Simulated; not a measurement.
Sum of <r^2> over all electrons (bohr^2) across the periodic table, neutral atoms in their NIST ground configurations, period by period with the f blocks last; some elements are not shown. Calculated with a radial shooting solver on a logarithmic mesh with Libxc functionals: scalar-relativistic Kohn-Sham, BLYP, spin-polarised, spherical densities, finite nucleus; open shells are filled with parallel spins first (spin-orbit coupling, left out, can overturn this in heavy ions); Fermi nuclear charge, rms radius of each element as measured or else 0.836 A^(1/3) + 0.57 fm.

Li 17.9  Be 16.9  B 16.1  C 14.2  N 12.6  O 11.8  F 10.8  Ne 9.87
Mg 28.1  Al 33.0  Si 32.1  P 30.4  S 29.4  Cl 27.9  Ar 26.3
K 47.1  Ca 52.6  Sc 49.9  Ti 47.2  V 44.7  Cr 37.6  Mn 40.6  Fe 38.9  Co 37.2  Ni 35.7  Cu 31.4  Zn 33.0  Ga 39.9  Ge 41.0  As 40.9  Se 41.0  Br 40.4  Kr 39.5
Rb 61.8  Sr 69.4  Zr 65.9  Nb 58.3  Mo 55.8  Tc 59.2  Ru 52.9  Rh 51.3  Pd 45.5  Ag 48.3  Cd 50.7  In 58.8  Sn 61.0  Sb 61.5  Te 62.2  I 62.0  Xe 61.3
Cs 86.9  Ba 96.6  Lu 74.1  Hf 72.8  Ta 71.2  W 69.6  Re 68.1  Os 66.9  Ir 65.6  Pt 61.6  Au 60.3  Hg 61.6  Tl 70.9  Pb 73.9  Bi 75.2  Po 76.6  At 76.9  Rn 76.7
Fr 99.9  Ra 110  Lr 104  Rf 88.4  Db 87.1  Sg 85.7  Bh 84.3  Hs 83.5
La 95.5  Ce 93.3  Pr 90.1  Nd 88.1  Pm 86.2  Sm 84.4  Eu 82.7  Gd 82.6  Tb 79.5  Dy 77.9  Ho 76.4  Er 75.0  Tm 73.6  Yb 72.3
Ac 112  Th 110  Pa 107  U 105  Np 103  Pu 98.2  Am 96.3  Cm 97.6  Bk 92.8  Cf 91.1  Es 89.5  Fm 87.9  Md 86.3  No 84.9

Timing: 104 timed runs behind this needed 0.07 to 0.78 s of wall time each (median 0.2 s), on one thread (processor not recorded).
